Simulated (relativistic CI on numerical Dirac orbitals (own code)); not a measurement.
## Inner-shell lines of Mt LXXVIII

These numbers are calculated, not measured: Dirac-Coulomb-Breit CI, orbitals from a KLI potential per configuration, model QED (radiative potential, 1s self-energy scaled to tabulated hydrogen-like ionisation energies), unscaled Slater integrals (own radial code, finite nucleus).

Configuration list (outside the closed core [Ne] 3s2 3d10): 3p⁶4s²4p², 3p⁵4s²4p²4d, 3p⁵4s²4p²5s, 3p⁵4s²4p²5d, 3p⁵4s4p³5s, 3p⁶4s4p³. Levels of other configurations are missing.

The table holds the strongest lines. The upper levels have an inner-shell vacancy. Auger decay, open to those above the ionisation limit, is not computed, and radiative decays to configurations outside the model are missing too. Absolute energies can be off by a few tenths of a per cent, so close lines can change order. LS names give the leading component, which can be well under half, for lower levels too. Brackets number the levels in order of energy.

```csv
E (eV),Upper,Lower,A (s⁻¹),gA (s⁻¹)
6196.6,3p⁵4s²4p²4d ³F°3 [54],3p⁶4s²4p² ¹D2 [3],2.14e+14,1.50e+15
6197.3,3p⁵4s²4p²4d ³P°2 [51],3p⁶4s²4p² ³P1 [2],3.14e+14,1.57e+15
6203.6,3p⁵4s²4p²4d ¹D°2 [59],3p⁶4s²4p² ¹D2 [3],2.15e+14,1.08e+15
6206.0,3p⁵4s²4p²4d ³D°3 [104],3p⁶4s²4p² ³P2 [6],6.87e+14,4.81e+15
6206.7,3p⁵4s²4p²4d ³D°1 [22],3p⁶4s²4p² ³P0 [1],7.31e+14,2.19e+15
6209.2,3p⁵4s²4p²4d ³D°3 [63],3p⁶4s²4p² ¹D2 [3],4.41e+14,3.09e+15
6209.3,3p⁵4s²4p²4d ³D°2 [57],3p⁶4s²4p² ³P1 [2],3.52e+14,1.76e+15
6220.9,3p⁵4s²4p²4d ³P°2 [107],3p⁶4s²4p² ³P2 [6],4.64e+14,2.32e+15
6221.3,3p⁵4s²4p²4d ¹D°2 [68],3p⁶4s²4p² ¹D2 [3],4.79e+14,2.40e+15
8375.6,3p⁵4s²4p²4d ¹F°3 [191],3p⁶4s²4p² ¹D2 [3],1.93e+14,1.35e+15
8390.1,3p⁵4s²4p²5d ³D°1 [127],3p⁶4s²4p² ³P0 [1],4.20e+14,1.26e+15
8393.9,3p⁵4s²4p²4d ³D°3 [317],3p⁶4s²4p² ³P2 [6],2.02e+14,1.42e+15
8397.8,3p⁵4s²4p²5d ³D°3 [209],3p⁶4s²4p² ¹D2 [3],2.48e+14,1.74e+15
8398.4,3p⁵4s²4p²5d ³D°1 [198],3p⁶4s²4p² ³P1 [2],3.17e+14,9.51e+14
8398.6,3p⁵4s²4p²5d ¹D°2 [210],3p⁶4s²4p² ¹D2 [3],3.98e+14,1.99e+15
8399.4,3p⁵4s²4p²5d ³D°2 [199],3p⁶4s²4p² ³P1 [2],3.26e+14,1.63e+15
8400.3,3p⁵4s²4p²5d ¹P°1 [212],3p⁶4s²4p² ¹D2 [3],4.18e+14,1.25e+15
8407.5,3p⁵4s²4p²5d ³D°3 [326],3p⁶4s²4p² ³P2 [6],2.71e+14,1.90e+15
8409.1,3p⁵4s²4p²5d ³P°2 [329],3p⁶4s²4p² ³P2 [6],3.23e+14,1.62e+15
10662.5,3p⁵4s²4p²5d ³D°3 [454],3p⁶4s²4p² ³P2 [6],1.35e+14,9.42e+14
```

The calculation behind this needed 2 s of wall time on one thread (processor not recorded).
